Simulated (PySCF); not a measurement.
CH6SSeSi, SMILES CS[Se][SiH3]. Atoms are numbered in the order given.

```xyz
10

Se    -0.0743    -0.1569     0.9351
S      1.3297     0.6508    -0.6282
C      1.7098    -0.8554    -1.5880
H      2.2112    -1.6069    -0.9630
H      2.3927    -0.5340    -2.3902
H      0.8009    -1.2803    -2.0366
Si    -1.9525     0.1937    -0.3551
H     -1.8182    -0.5332    -1.6484
H     -2.1485     1.6450    -0.6156
H     -3.1120    -0.3500     0.4110
```

Geometry optimised at B3LYP-D3(BJ)/def2-SVP. This is a generated structure with no PubChem entry under its InChIKey; it may be hypothetical. One conformer was computed; it need not be the lowest.

Method: PBE0/def2-TZVP (PySCF).

ESP charges are fitted to the potential on shells at 1.4 to 2.0 van der Waals radii. Atomic charges (e):

| atom | ESP fit | Löwdin | IAO | meta-Löwdin | Mulliken |
|---|---|---|---|---|---|
| Se1 | -0.05 | [?] | -0.13 | -0.11 | -0.11 |
| S2 | -0.08 | 0.26 | -0.01 | -0.03 | -0.11 |
| C3 | -0.42 | -0.55 | -0.51 | -0.40 | -0.34 |
| H4 | 0.16 | 0.11 | 0.16 | 0.13 | 0.15 |
| H5 | 0.20 | 0.12 | 0.17 | 0.14 | 0.15 |
| H6 | 0.14 | 0.11 | 0.16 | 0.13 | 0.15 |
| Si7 | 0.03 | [?] | 0.49 | 0.38 | 0.14 |
| H8 | 0.01 | [?] | -0.12 | -0.08 | -0.01 |
| H9 | 0.00 | [?] | -0.11 | -0.08 | 0.00 |
| H10 | 0.02 | [?] | -0.11 | -0.08 | -0.01 |

Q: Complete the blanks. (The exact figures need the calculation; the answer reports its results.)

A: 
- Se1, Löwdin: 0.07
- Si7, Löwdin: -0.01
- H8, Löwdin: -0.04
- H9, Löwdin: -0.04
- H10, Löwdin: -0.04

Q: Give the Mayer and Wiberg (Löwdin basis) orders of the bonds. (Estimate from the structure and the level; the computed values follow.)

A: 
```
bond     Mayer  Wiberg
-------  -----  ------
Se1–S2    1.10    1.47
S2–C3     1.02    1.51
C3–H4     0.96    0.94
C3–H5     0.94    0.93
C3–H6     0.95    0.94
Se1–Si7   1.09    1.55
Si7–H8    0.94    0.97
Si7–H9    0.94    0.97
Si7–H10   0.94    0.97
```
